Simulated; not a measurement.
Start from `CN([SiH3])[SiH2]O` and change one atom or group to get `[BH2][AlH][N](C)[SiH3]`.

PBE0-D4/def2-TZVP geometries, multiplicity 1. Each molecule was computed in one conformer, which needn't be the lowest.

```tsv
property	`CN([SiH3])[SiH2]O`
HOMO–LUMO gap (PBE/def2-TZVPP) / eV	5.38
size of the dipole moment (ωB97M-V/def2-TZVPP) / D	2.13
HOMO energy (PBE/def2-TZVPP) / eV	-5.95
HOMO–LUMO gap (PBE0/def2-TZVPP) / eV	7.54
HOMO energy (B3LYP/def2-TZVPP) / eV	-7.04
size of the dipole moment (PBE/def2-TZVPP) / D	2.07
```

What does the change do to each property? (An estimate is asked.)

The program gave:
```tsv
property	`[BH2][AlH][N](C)[SiH3]`	shift
HOMO–LUMO gap (PBE/def2-TZVPP) / eV	2.45	-2.93
size of the dipole moment (ωB97M-V/def2-TZVPP) / D	1.16	-0.97
HOMO energy (PBE/def2-TZVPP) / eV	-5.93	0.02
HOMO–LUMO gap (PBE0/def2-TZVPP) / eV	4.71	-2.83
HOMO energy (B3LYP/def2-TZVPP) / eV	-6.94	0.10
size of the dipole moment (PBE/def2-TZVPP) / D	1.17	-0.90
```

With PBE0 the HOMO rises by 0.11 eV and the LUMO falls by 2.73 eV, so the gap narrows by about 2.84 eV. PBE moves the HOMO by 0.02 eV and ωB97M-V by 0.12 eV. Dipoles are sizes alone; their direction can turn.

B3LYP here is the variant with VWN-RPA as its local correlation; programs differ in this.

Positive LUMOs are unbound, so they and the gaps depend on the basis.

Wall times of runs on species here (14 atoms): PBE0-D4/def2-TZVPP single point (2 runs), 4.1 to 10 s each on 2 to 4 threads, plus one NVIDIA H100 GPU for one of the runs; PBE0-D4/def2-TZVP relaxation (2 runs), 39 s to 1.9 min each on 2 to 4 threads, plus one NVIDIA H100 GPU for one of the runs. They ran on AMD EPYC 7R13 or Arm Neoverse V2. The hosts and some GPUs were shared, so the times are rough. The program was a development build.
